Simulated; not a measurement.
Co4+, configuration [Ar] 3d5 (the NIST ground configuration).

Method: Dirac Kohn-Sham, LDA (Slater exchange, Perdew-Wang correlation), spin-unpolarised, spherical densities, finite nucleus; open shells fill j = l - 1/2 first; Fermi nuclear charge, rms radius 3.7875 fm; computed with a radial shooting solver on a logarithmic mesh with Libxc functionals.

Energy parts (hartree):
total: -1386.47923
kinetic: 1406.89002
electron-nucleus: -3275.44013
Hartree: 537.20382
exchange-correlation: -55.13294

Orbitals (lengths in bohr, moments of r in powers of bohr; <r^-3> diverges for s and p1/2; r(max) is where P^2 peaks):
orbital  occ.  eigenvalue (hartree)   <r^-3>     <r^2>      <r>   r(max)  small-component weight
1s1/2       2             -280.6673        -  0.004260  0.05628  0.03684                9.42e-03
2s1/2       2             -35.28350        -   0.07731   0.2558   0.2136                1.75e-03
2p1/2       2             -30.95427        -   0.06123   0.2231   0.1703                1.73e-03
2p3/2       4             -30.41109    534.0   0.06283   0.2262   0.1728                1.71e-03
3s1/2       2              -5.95481        -    0.6680   0.7617   0.6651                3.98e-04
3p1/2       2              -4.64952        -    0.7256   0.7867   0.6664                3.61e-04
3p3/2       4              -4.57717    71.62    0.7414   0.7954   0.6737                3.54e-04
3d3/2       4              -2.43827    7.521    0.9506   0.8760   0.6350                2.63e-04
3d5/2       1              -2.42920    7.388    0.9571   0.8791   0.6372                2.62e-04
4s1/2       0              -1.66023        -     4.502    2.000    1.820                8.52e-05
4p1/2       0              -1.34092        -     5.580    2.221    2.008                7.21e-05
4p3/2       0              -1.33028    10.59     5.662    2.238    2.025                7.14e-05
4d3/2       0              -0.86860    1.052     9.359    2.859    2.589                5.02e-05
4d5/2       0              -0.86732    1.038     9.389    2.864    2.594                5.02e-05
4f5/2       0              -0.55548  0.04808     16.38    3.805    3.312                1.97e-05
4f7/2       0              -0.55545  0.04805     16.38    3.805    3.313                1.97e-05

The highest occupied level is 3d5/2 at -66.102 eV. The density falls to 0.001 e/bohr^3 at r = 2.48 bohr.

Run on one thread of a shared host, so times are rough (Intel(R) Xeon(R) Platinum 8488C): 0.11 s of CPU time, 0.11 s wall, 15 iterations on 2189 mesh points.
